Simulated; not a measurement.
Spin states of ReH5, started square pyramidal. Each multiplicity (1, 3) was relaxed separately, from its own r2SCANh/def2-TZVP with def2 ECPs geometry; that of the singlet:

```xyz
6

Re     0.1984     0.2323     0.1619
H     -0.1437     0.0031     1.7564
H      1.5550    -0.4863    -0.4203
H     -0.2371     1.6679    -0.5172
H     -1.2493    -0.3678    -0.2171
H     -0.1233    -1.0491    -0.7637
```

Charge 0. Energies are electronic, without zero-point terms. Only these multiplicities were tried. The multiplicity alone is fixed; the spatial state is the one that the search reached.

Results with MP2/def2-TZVP with def2 ECPs (restricted for the singlet, unrestricted otherwise):

| state | ΔE (kcal/mol) | <S²> of the reference | point group | bonding | Hessian |
|---|---|---|---|---|---|
| singlet | 0.0 | 0.00 | Cs | same bonds, five-coordinate with largest angles of 117° and 117° | minimum |
| triplet | 5.9 | 2.09 | C4v | same bonds, five-coordinate with largest angles of 130° and 130° | minimum |

- singlet: distances Re1–H2 1.615 Å, Re1–H3 1.630 Å, Re1–H4 1.630 Å, Re1–H5 1.598 Å, Re1–H6 1.598 Å; angles at Re1 55, 60, 60, 72, 72, 107, 107, 115, 117, 117°.
- triplet: distances Re1–H2 1.751 Å, Re1–H3 1.616 Å, Re1–H4 1.616 Å, Re1–H5 1.616 Å, Re1–H6 1.616 Å; angles at Re1 65, 65, 65, 65, 99, 99, 130, 130, 130, 130°.

Spin–orbit coupling is left out, which matters for heavy atoms.
